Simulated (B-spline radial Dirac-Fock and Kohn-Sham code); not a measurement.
# Muonic X-ray lines of ⁹⁸Mo

Nucleus: ⁹⁸Mo, Gaussian distribution, rms radius 4.4091 fm (measured, Angeli and Marinova 2013).

Level of theory: the Dirac equation of a negative muon with reduced mass in the field of a spherical finite nucleus, with the Uehling potential to all orders; nuclear polarisation, deformation, hyperfine structure, self-energy, higher-order vacuum polarisation, relativistic recoil and electron screening are left out; a B-spline atomic structure program.

| transition | energy (keV) | point nucleus, no QED (keV) |
| --- | --- | --- |
| 2p3/2 → 1s1/2 | 2729 | 3832 |
| 2p1/2 → 1s1/2 | 2704 | 3802 |
| 3p3/2 → 1s1/2 | 3422 | 4524 |
| 3d5/2 → 2p3/2 | 694.2 | 694.4 |
| 3d3/2 → 2p1/2 | 716.3 | 722.4 |
| 4f7/2 → 3d5/2 | 243.0 | 241.9 |
| 4f5/2 → 3d3/2 | 245.4 | 244.3 |
| 5g9/2 → 4f7/2 | 112.1 | 111.8 |
| 6h11/2 → 5g9/2 | 60.80 | 60.68 |

The 2p fine-structure splitting is 25.04 keV, and 2s lies 149.6 keV above 2p1/2.

Values without a named source are computed, but for edge energies of neutral atoms, which are taken from tables.
